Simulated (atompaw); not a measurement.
# Cutoff test, Np, PAW (atompaw)

atompaw 4.2.0.5 input, output lines left out:

```
Np 93
GGA-PBE scalarrelativistic loggrid 2001 logderivrange -2 5 176
7 7 6 5 0 0
7 1 0
6 2 1
5 3 4
0 0 0
c
c
c
c
c
c
v
c
c
c
c
c
v
c
c
c
v
c
v
3
3.00 2.30 2.95 1.95
y
0.05
n
y
3.1
n
y
0.95
n
y
0.65
n
custom polynom2 7 10 vanderbiltortho besselshape
4 0 ultrasoft
3.00
3.00
3.00
3.00
3.00
3.00
1.60
1.60
```

The pseudo-atom Hamiltonian at the reference potential is diagonalised in spherical Bessel functions j_l(qr) that vanish at 20 bohr, with q² up to the cutoff. All-electron valence levels (Ry): 7s -0.3164, 7p -0.0836, 6d -0.1663, 5f -0.3140.

Problem. How do the lowest levels (Ry) of each channel move with the cutoff, and are there ghosts?

Solution.

| cutoff (Ry) | s #1 | s #2 | s #3 | p #1 | p #2 | d #1 | f #1 | f #2 | Σ f·Δε (mRy) |
| --- | --- | --- | --- | --- | --- | --- | --- | --- | --- |
| 8 | -1.9303 | -0.3160 | -0.0016 | -0.7776 | -0.0824 | -0.1555 | 0.0942 | 0.2010 | 1641.8 |
| 15 | -1.9896 | -0.3163 | -0.0017 | -0.8483 | -0.0833 | -0.1647 | 0.0423 | 0.0970 | 1424.3 |
| 25 | -1.9902 | -0.3163 | -0.0017 | -0.8484 | -0.0834 | -0.1660 | -0.2767 | 0.0947 | 147.3 |
| 35 | -1.9902 | -0.3164 | -0.0017 | -0.8486 | -0.0835 | -0.1662 | -0.2896 | 0.0947 | 95.3 |
| 50 | -1.9903 | -0.3164 | -0.0017 | -0.8487 | -0.0835 | -0.1663 | -0.2972 | 0.0947 | 64.7 |
| 70 | -1.9903 | -0.3164 | -0.0017 | -0.8487 | -0.0835 | -0.1663 | -0.2995 | 0.0947 | 55.4 |
| 100 | -1.9903 | -0.3164 | -0.0017 | -0.8487 | -0.0835 | -0.1663 | -0.3021 | 0.0947 | 45.0 |
| 140 | -1.9903 | -0.3164 | -0.0017 | -0.8487 | -0.0835 | -0.1663 | -0.3038 | 0.0947 | 38.2 |
| 180 | -1.9903 | -0.3164 | -0.0017 | -0.8487 | -0.0835 | -0.1663 | -0.3089 | 0.0947 | 18.0 |
| 260 | -1.9903 | -0.3164 | -0.0017 | -0.8487 | -0.0835 | -0.1663 | -0.3116 | 0.0947 | 6.9 |
| 400 | -1.9903 | -0.3164 | -0.0017 | -0.8487 | -0.0835 | -0.1663 | -0.3134 | 0.0947 | 0.0 |

Result: ghost states, extra bound levels that the all-electron valence spectrum of the same l lacks: s at -27.1 eV, p at -11.5 eV (a true bound ghost makes a file unfit for plane-wave use); 10 mRy is reached at 230 Ry and 1 mRy at over 300 Ry.

The atompaw run behind this took 10 s on one thread (processor not recorded).
